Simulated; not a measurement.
Values are calculated unless marked as measured or tabulated.
Ta II, configuration [Xe] 4f14 5d(up 2, down 2) (spins set by hand, not the high-spin state).

Code: a radial shooting solver on a logarithmic mesh with Libxc functionals. Model: scalar-relativistic Kohn-Sham, PBE, spin-polarised, spherical densities, point nucleus.

Energy parts (eV):
total: -424611.79
kinetic: 466611.73
electron-nucleus: -1048395.93
Hartree: 165744.61
exchange-correlation: -8572.20

Orbitals (lengths in bohr, moments of r in powers of bohr):
1s: occ. 2; eigenvalue (eV) -67377.22; <r^4> 6.200e-07
2s: occ. 2; eigenvalue (eV) -11580.05; <r^4> 0.00009378
2p: occ. 6; eigenvalue (eV) -10147.66; <r^4> 0.00007326
3s: occ. 2; eigenvalue (eV) -2656.634; <r^4> 0.003462
3p: occ. 6; eigenvalue (eV) -2230.672; <r^4> 0.003713
3d: occ. 10; eigenvalue (eV) -1733.977; <r^4> 0.002875
4s: occ. 2; eigenvalue (eV) -545.6006; <r^4> 0.08195
4p: occ. 6; eigenvalue (eV) -405.8922; <r^4> 0.1093
4d: occ. 10; eigenvalue (eV) -227.1385; <r^4> 0.1631
4f: occ. 14; eigenvalue (eV) -29.6463; <r^4> 0.7017
5s: occ. 2; eigenvalue (eV) -77.9622; <r^4> 2.780
5p: occ. 6; eigenvalue (eV) -44.5333; <r^4> 5.789
5d: occ. 4; eigenvalue (eV) -9.0687; <r^4> 69.79

The highest occupied level is 5d at -9.069 eV. Summed over all electrons, <r^2> = 51.19 bohr^2, which gives a Langevin (diamagnetic) susceptibility term of -40.5 x 10^-6 cm^3/mol.

Timing: the calculation behind this took 0.25 s (wall time) on one thread (processor not recorded).
